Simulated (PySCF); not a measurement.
H3InO2, singlet, geometry from GFN2-xTB (such geometries of metal compounds can be far from the true shape) (core potentials on In); B3LYP/def2-SVP, IEF-PCM(water) in PySCF.

This input is right and runs as meant.

Input for PySCF:
```python
from pyscf import gto, scf, dft, solvent

mol = gto.M(
    atom='''
In   -0.209173   -0.152981   -0.125160
H    -1.406263   -1.105774   -0.809616
O     0.140538    1.691294   -0.570121
H     0.877304    1.972784   -0.023284
O     1.074052   -0.668322    1.241416
H     1.061721   -1.554735    1.595385
''',
    basis='def2-svp',
    ecp={'In': 'def2-svp'},
    charge=0,
    spin=0,
    verbose=4,
)

mf = dft.RKS(mol)
mf.xc = 'b3lyp'
mf = mf.PCM()
mf.with_solvent.method = 'IEF-PCM'
mf.with_solvent.eps = 78.3553
mf.kernel()
```

It converges to -342.34465 Eh.

Edit:
```diff
 mf = mf.PCM()
-mf.with_solvent.method = 'IEF-PCM'
+mf.with_solvent.method = 'IEFPCM-SMD'
 mf.with_solvent.eps = 78.3553
```

Predict the outcome of the edited job.

The model's name is misspelt. The program stops before any SCF cycle: `RuntimeError: Unknown implicit solvent model: IEFPCM-SMD`.

Edit:
```diff
 mf.with_solvent.method = 'IEF-PCM'
-mf.with_solvent.eps = 78.3553
+mf.with_solvent.eps = 'water'
 mf.kernel()
```

Predict the outcome of the edited job.

Eps was given the solvent's name. The program stops before any SCF cycle: `TypeError: unsupported operand type(s) for -: 'str' and 'float'`.
